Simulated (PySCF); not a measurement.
# Electronic absorption of Cu(NCMe)(SiH3)

Compound: Cu(NCMe)(SiH3), C2H6CuNSi (singlet state).
SMILES: `CC#[N]->[Cu][SiH3]`

Computed, not measured: TDDFT B3LYP/def2-SVPD, vertical, gas phase, core orbitals frozen in the response in PySCF. Geometry: PBE0-D3(BJ)/def2-SVP; no solvent, vibrations or thermal averaging.

Problem. List the vertical singlet excitations with oscillator strengths and describe the spectrum.

Solution. 

```
state  E (eV)  E (kJ/mol)  λ (nm)       f  |μ| (D)                  main configurations (H = HOMO, L = LUMO)
   S1    3.67         354   337.7   0.017     1.10                                            H→L/L+1 (≥94%)
   S2    3.67         354   337.7   0.017     1.10                                            H→L/L+1 (≥94%)
   S3    4.36         420   284.7   0.015     0.96                                               H→L+2 (96%)
   S4    4.62         445   268.6  0.0000     0.00                    H-2/H-1→L/L+1 (≥73%), H-3→L/L+1 (≥11%)
   S5    4.62         446   268.5  0.0000     0.03                    H-2/H-1→L/L+1 (≥60%), H-3→L/L+1 (≥17%)
   S6    4.67         450   265.8  0.0000     0.02  H-4→L/L+1 (≥29%), H-3→L/L+1 (≥26%), H-2/H-1→L/L+1 (≥13%)
   S7    4.69         452   264.4  0.0003     0.14                                      H-2/H-1→L/L+1 (≥80%)
   S8    4.69         453   264.3  0.0002     0.11                                      H-2/H-1→L/L+1 (≥80%)
   S9    4.71         454   263.4  0.0000     0.02                        H-4→L/L+1 (≥48%), H-3→L/L+1 (≥31%)
  S10    4.71         454   263.4  0.0000     0.02                        H-4→L/L+1 (≥45%), H-3→L/L+1 (≥33%)
  S11    4.79         462   258.7  0.0003     0.13                        H-5→L/L+1 (≥80%), H-3→L/L+1 (≥11%)
  S12    4.79         463   258.6  0.0003     0.13                        H-5→L/L+1 (≥79%), H-3→L/L+1 (≥12%)
  S13    5.19         500   239.1   0.122     2.49       H→L+5 (27%), H-4→L/L+1 (≥17%), H-2/H-1→L/L+1 (≥11%)
  S14    5.48         529   226.1   0.123     2.43                                  H→L+4 (78%), H→L+3 (13%)
  S15    5.49         529   226.0   0.124     2.44                                  H→L+3 (76%), H→L+4 (13%)
```

Triplets, Tamm–Dancoff:

```
state  E (eV)  λ (nm)  main configurations (H = HOMO, L = LUMO)
   T1    3.41   363.8                            H→L/L+1 (≥95%)
   T2    3.41   363.6                            H→L/L+1 (≥95%)
   T3    4.28   289.7                               H→L+2 (93%)
```

The lowest singlet level (S1/S2) comes at 338 nm (354 kJ/mol) in the ultraviolet; it is of moderate strength. The most intense listed level is S14/S15 at 5.48 eV (226 nm, f = 0.247 summed), 1.81 eV above S1. It is the last of those listed, so stronger ones may follow. S1/S2, S4/S5, S7/S8, S9/S10, S11/S12 and S14/S15 lie within about 0.01 eV of each other in each set. For S1 the Löwdin share of copper is 39% in HOMO and 14% in LUMO. Orbital energies (eV): HOMO-3 -7.11, HOMO-2 -7.09, HOMO-1 -7.09, HOMO -5.64, LUMO -1.23, LUMO+1 -1.23, LUMO+2 -0.75. The oscillator strengths of these states sum to 0.419; summed over the whole spectrum of an exact calculation they would give the number of electrons, 68 (Thomas–Reiche–Kuhn). Weighted by f, the mean energy of these states is 5.21 eV. Orbitals of the list HOMO-3 to LUMO+2 that lie within 0.01 eV of each other are written together with a slash and their weights summed (≥ marks a lower bound); for degenerate orbitals outside that list single weights are arbitrary. Only the lowest 15 singlets were computed, as vertical energies without vibronic structure.

Run time: the TDDFT B3LYP/def2-SVPD run behind this (11 atoms in its input) took 33 s of wall time on one thread of Arm Neoverse V1, with a peak memory of 0.76 GiB. The host was shared, so the time is rough.
